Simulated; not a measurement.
Results of a calculation; reference values are marked as such.
Species: Rf. Configuration: [Rn] 5f14 6d2 7s2 (the NIST ground configuration). Level of theory: scalar-relativistic Kohn-Sham, PBEsol, spin-polarised, spherical densities, point nucleus; open shells are filled with parallel spins first (spin-orbit coupling, left out, can overturn this in heavy ions); hard spherical wall at 15 bohr (a radial shooting solver on a logarithmic mesh with Libxc functionals).

Unscreened Slater integrals over Kohn-Sham orbitals (eV). They are taken over the spin-up orbitals. Empty in this configuration: 7p.

integral     value
F0(6d,6d)   8.9639
F2(6d,6d)   4.4481
F4(6d,6d)   2.8600
F0(6d,7s)   8.1045
G2(6d,7s)   3.4280
F0(6d,5f)   11.812
F2(6d,5f)   2.9960
F4(6d,5f)   1.4346
G1(6d,5f)   1.3348
G3(6d,5f)   1.0302
G5(6d,5f)  0.78350
F0(6d,6p)   11.205
F2(6d,6p)   4.7102
G1(6d,6p)   4.8500
G3(6d,6p)   2.9936
F0(6d,7p)   5.7629
F2(6d,7p)   2.1380
G1(6d,7p)   1.7232
G3(6d,7p)   1.1538
F0(7s,7s)   7.6083
F0(7s,5f)   9.7482
G3(7s,5f)  0.42529
F0(7s,6p)   9.3905
G1(7s,6p)  0.99834
F0(7s,7p)   5.6372
G1(7s,7p)   2.6763
F0(5f,5f)   26.231
F2(5f,5f)   13.039
F4(5f,5f)   8.5460
F6(5f,5f)   6.2910
F0(5f,6p)   19.407
F2(5f,6p)   8.0826
G2(5f,6p)   4.7668
G4(5f,6p)   3.5808
F0(5f,7p)   6.2804
F2(5f,7p)  0.67700
G2(5f,7p)  0.15778
G4(5f,7p)  0.13862
F0(6p,6p)   16.740
F2(6p,6p)   9.1211
F0(6p,7p)   6.1568
F2(6p,7p)   1.1160
G0(6p,7p)  0.17531
G2(6p,7p)  0.23670
F0(7p,7p)   4.7563
F2(7p,7p)   2.5133

Derived for the open shells (J is the average intra-shell exchange parameter used in DFT+U). 6d: Racah B = F2/49 - 5 F4/441 = 0.05835 eV, C = 35 F4/441 = 0.2270 eV, C/B = 3.89, F4/F2 = 0.643, J = (F2 + F4)/14 = 0.5220 eV.

The calculation behind this needed 0.57 s of wall time on one thread of Arm Neoverse N1. The host was shared with other jobs, which can slow a run.
